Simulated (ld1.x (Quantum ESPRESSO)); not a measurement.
**Cutoff test, boron (B), RRKJ**

| Property | Result |
| --- | --- |
| Element | B (Z = 5) |
| Generator | ld1.x (Quantum ESPRESSO) 7.5 |
| Type | norm-conserving RRKJ (Kleinman–Bylander form) |
| Functional | PBEsol |
| Relativity | non-relativistic |
| Frozen core | [He] |
| Valence charge | 3 |
| Reference configuration | 2s1 2p2 |
| Partial waves | 2s (bound): rc 1.15 bohr; 2p (bound): rc 3.75 bohr |
| Local potential | all-electron potential smoothed inside 3.30 bohr (lloc = -2) |
| Core correction | none |
| rho0 | 0.01 |

The pseudo-atom Hamiltonian at the reference potential is diagonalised in spherical Bessel functions j_l(qr) that vanish at 20 bohr, with q² up to the cutoff. All-electron valence levels (Ry): 2s -0.7233, 2p -0.2953.

Task: How do the lowest levels (Ry) of each channel move with the cutoff, and are there ghosts?

Result:

| cutoff (Ry) | s #1 | p #1 | p #2 | d #1 | d #2 | f #1 | f #2 | Σ f·Δε (mRy) |
| --- | --- | --- | --- | --- | --- | --- | --- | --- |
| 8 | -0.6748 | -0.2935 | 0.0277 | 0.0651 | 0.1598 | 0.1124 | 0.2426 | 52.0 |
| 10 | -0.6852 | -0.2952 | 0.0276 | 0.0651 | 0.1598 | 0.1124 | 0.2426 | 38.3 |
| 12 | -0.6960 | -0.2952 | 0.0276 | 0.0651 | 0.1598 | 0.1124 | 0.2426 | 27.4 |
| 15 | -0.7055 | -0.2953 | 0.0276 | 0.0651 | 0.1598 | 0.1124 | 0.2426 | 17.9 |
| 18 | -0.7154 | -0.2953 | 0.0276 | 0.0651 | 0.1598 | 0.1124 | 0.2426 | 7.9 |
| 21 | -0.7193 | -0.2953 | 0.0276 | 0.0651 | 0.1598 | 0.1124 | 0.2426 | 4.1 |
| 25 | -0.7214 | -0.2953 | 0.0276 | 0.0651 | 0.1598 | 0.1124 | 0.2426 | 1.9 |
| 30 | -0.7227 | -0.2953 | 0.0276 | 0.0651 | 0.1598 | 0.1124 | 0.2426 | 0.7 |
| 35 | -0.7229 | -0.2953 | 0.0276 | 0.0651 | 0.1598 | 0.1124 | 0.2426 | 0.4 |
| 40 | -0.7229 | -0.2953 | 0.0276 | 0.0651 | 0.1598 | 0.1124 | 0.2426 | 0.4 |
| 400 | -0.7233 | -0.2953 | 0.0276 | 0.0651 | 0.1598 | 0.1124 | 0.2426 | 0.0 |

Result: no extra level below or beside the all-electron valence levels (s, p, d, f tested); 10 mRy is reached at 18 Ry and 1 mRy at 30 Ry.

Its largest configuration-test error is +1192 meV.

The run behind this took 0.82 s of wall time on one thread (processor not recorded).
